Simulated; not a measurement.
The numbers below are computed, except where a source is named.
Po V, configuration [Hg] (the NIST ground configuration). Code: a radial shooting solver on a logarithmic mesh with Libxc functionals. Model: scalar-relativistic Kohn-Sham, SCAN, spin-polarised, spherical densities, finite nucleus; meta-GGA in the generalised Kohn-Sham scheme; Fermi nuclear charge, rms radius 5.5628 fm.

X-ray form factor f0, the Fourier transform of the density (f0(0) = 80):

| sin(theta)/lambda (1/angstrom) | f0 (electrons) |
|---|---|
| 0.05 | 79.321 |
| 0.1 | 77.391 |
| 0.15 | 74.490 |
| 0.2 | 70.974 |
| 0.25 | 67.185 |
| 0.3 | 63.381 |
| 0.4 | 56.313 |
| 0.5 | 50.285 |
| 0.6 | 45.252 |
| 0.8 | 37.384 |
| 1 | 31.310 |
| 1.25 | 25.272 |
| 1.5 | 20.775 |
| 2 | 15.628 |

The run behind this took 0.33 s (wall time) on one thread (processor not recorded).
